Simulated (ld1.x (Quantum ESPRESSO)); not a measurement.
**Scattering properties, TM potential for cobalt**

* Element: cobalt
* Generator: ld1.x (Quantum ESPRESSO) 7.5
* Type: norm-conserving Troullier–Martins (Kleinman–Bylander form)
* Functional: Wu–Cohen
* Relativity: scalar-relativistic
* Frozen core: [Ar]
* Valence charge: 9
* Reference configuration: 3d7 4s1.5 4p0 (charge +0.5)
* Partial waves: 4s (bound): rc 2.30 bohr; 4p (bound, empty): rc 2.05 bohr; 3d (bound): rc 1.75 bohr
* Local potential: all-electron potential smoothed inside 1.85 bohr (lloc = -1)
* Core correction: Bessel-smoothed model core, default radius (core density twice the valence density)

The phase is arctan(r·u′/u) with u = r·R(r), unwrapped; energies in Ry, scanned from -3 to 5 Ry. A pole is an energy at which the radial function vanishes at the test radius. The pseudo phase is shifted by a multiple of π to meet the all-electron one at the reference energy, and phase errors are pseudo minus all-electron; the curves can meet again beyond the range given. Levels narrower than the energy grid can be missing from the lists of poles.

| channel | radius (bohr) | reference energy (Ry) | poles, all-electron | poles, pseudo | unbroken range about the reference energy with phases within 0.05 rad | phase error 1 Ry above the reference energy (rad) |
| --- | --- | --- | --- | --- | --- | --- |
| s | 2.48 | -0.66 | 1.37 | 0.69, 2.00 | below 0.4 | -0.037 |
| p | 2.48 | -0.31 | 2.44 | 1.86 | below 1.4 | -0.031 |
| d | 2.48 | -0.91 | -0.79, 4.29 | -0.78, 4.92 | below 0.8 | +0.011 |

Phases in the p channel:

| E (Ry) | all-electron | pseudo |
| --- | --- | --- |
| -3.00 | 1.307 | 1.302 |
| -2.76 | 1.293 | 1.288 |
| -2.52 | 1.275 | 1.270 |
| -2.28 | 1.255 | 1.250 |
| -2.04 | 1.230 | 1.226 |
| -1.80 | 1.200 | 1.195 |
| -1.56 | 1.162 | 1.157 |
| -1.32 | 1.111 | 1.107 |
| -1.08 | 1.042 | 1.038 |
| -0.84 | 0.941 | 0.938 |
| -0.60 | 0.786 | 0.784 |
| -0.36 | 0.531 | 0.531 |
| -0.12 | 0.119 | 0.117 |
| 0.12 | -0.396 | -0.408 |
| 0.36 | -0.809 | -0.832 |
| 0.60 | -1.065 | -1.095 |
| 0.84 | -1.222 | -1.256 |
| 1.08 | -1.324 | -1.363 |
| 1.32 | -1.396 | -1.441 |
| 1.56 | -1.449 | -1.503 |
| 1.80 | -1.490 | -1.557 |
| 2.04 | -1.524 | -1.608 |
| 2.28 | -1.553 | -1.663 |
| 2.52 | -1.579 | -1.732 |
| 2.76 | -1.602 | -1.836 |
| 3.00 | -1.623 | -2.040 |
| 3.24 | -1.644 | -2.638 |
| 3.48 | -1.665 | -3.810 |
| 3.72 | -1.687 | -4.282 |
| 3.96 | -1.710 | -4.451 |
| 4.20 | -1.735 | -4.537 |
| 4.44 | -1.764 | -4.590 |
| 4.68 | -1.798 | -4.628 |
| 4.92 | -1.839 | -4.657 |

The run behind this took 4.6 s of wall time on one thread (processor not recorded).
